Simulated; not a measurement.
Species: Ce. Configuration: [Xe] 4f1 6s2 5f1 (not the ground configuration). Calculated with a radial shooting solver on a logarithmic mesh with Libxc functionals: Dirac Kohn-Sham, PBE, spin-unpolarised, spherical densities, point nucleus; open shells fill j = l - 1/2 first.

Normalised radial functions P(r) = r R(r) (large component), r in bohr:

```
   r/bohr * 5p3/2, o 4f5/2, + 5f5/2 (the largest magnitude, 0.953, reaches the edge; | marks zero, & curves that meet)
 0.001036                             &
 0.001462                             &
 0.002078                             &
 0.002932                             &
 0.004168                             &
 0.005927                             &
 0.008361                             &*
  0.01189                             &*
  0.01677                             & *
  0.02384                             &  *
  0.03363                             &    *
  0.04782                             &     *
  0.06746                             &    *
  0.09592                             +o*
   0.1364                         *   +  o
   0.1924                     *       +     o
   0.2736                        *    +           o
   0.3859                             +     *            o
   0.5487                             |+           *            o
    0.774                             |+ *                       o
    1.101             *               +                      o
    1.552    *                        +               o
    2.207           *                 +        o
    3.139                      *     +|   o
    4.427                           & |o
    6.295                          +  &
     8.88                        +    &
    12.63                      +      &
    17.81                     +       &
    25.32                          +  &
    35.72                            +&
    50.79                             &
```

5p3/2: eigenvalue -28.384 eV, 3 radial nodes at r = 0.109, 0.322, 0.817 bohr, <r> = 1.76 bohr, 90 % of the charge inside 2.56 bohr. 4f5/2: eigenvalue -11.823 eV, 0 radial nodes, <r> = 1.08 bohr, 90 % of the charge inside 1.85 bohr. 5f5/2: eigenvalue -0.417 eV, 1 radial node at r = 1.66 bohr, <r> = 16.2 bohr, 90 % of the charge inside 23.0 bohr.

Run time: the calculation behind this needed 0.22 s (wall time) on one thread of Arm Neoverse V2. The host was shared, so the time is rough.
